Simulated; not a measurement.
Reactions of ClHSSi, SMILES `S[Si]Cl`.

Computed with an electronic-structure code on PBE0-D4/def2-TZVP structures; ΔE is electronic, products minus reactants. CCSD(T)/CBS adds triple-zeta CCSD(T) − MP2 to the extrapolated MP2 energy (def2 sets, frozen cores). Small cases extrapolate CCSD(T) itself. DFT in def2-TZVPP. For Br outer-core shells are correlated without core-valence functions, which leaves a few kJ/mol of doubt a bond. Scalar relativity is left out up to krypton. Each species was taken in one conformer, which may not be the lowest.

| reaction | CCSD(T)/CBS(def2) (eV) |
| --- | --- |
| `S[Si]Cl` + `CNC` → `CN(C)[Si]Cl` + H₂S | -0.22 |
| `S[Si]Cl` + H₂O → `O[Si]S` + HCl | 0.12 |
| `S[Si]Cl` + `CC(C)(C)O` → `CC(C)(C)O[Si]Cl` + H₂S | -0.45 |
| `S[Si]Cl` + NH₃ → `N[Si]S` + HCl | 0.28 |
| `S[Si]Cl` + `[SiH3]N[SiH3]` → `[SiH3]N([SiH3])[Si]Cl` + H₂S | ? |
| `S[Si]Cl` + CH₃OH → `CO[Si]Cl` + H₂S | ? |
| `S[Si]Cl` + H₂S → `S[Si]S` + HCl | 0.31 |
| `S[Si]Cl` + HBr → `S[Si]Br` + HCl | -0.03 |

**Question.** Fill in the missing values. (Best estimate.)

**Answer.** The calculation gave: `S[Si]Cl` + `[SiH3]N[SiH3]` → `[SiH3]N([SiH3])[Si]Cl` + H₂S: -0.12 eV; `S[Si]Cl` + CH₃OH → `CO[Si]Cl` + H₂S: -0.49 eV.

Largest T1 diagnostic: 0.015, for `S[Si]S`.

Extrapolated directly: `S[Si]Cl` + H₂O → `O[Si]S` + HCl; `S[Si]Cl` + NH₃ → `N[Si]S` + HCl; `S[Si]Cl` + H₂S → `S[Si]S` + HCl.

Wall-clock times of runs on species here: PBE0-D4/def2-TZVP vibrational analysis (17 runs), 0.8 s to 3.1 min each. They ran on 2 to 4 threads of various AMD EPYC and Arm Neoverse processors (where recorded), plus one NVIDIA H100 GPU for one of the runs. Some shared hosts and GPUs; development build.
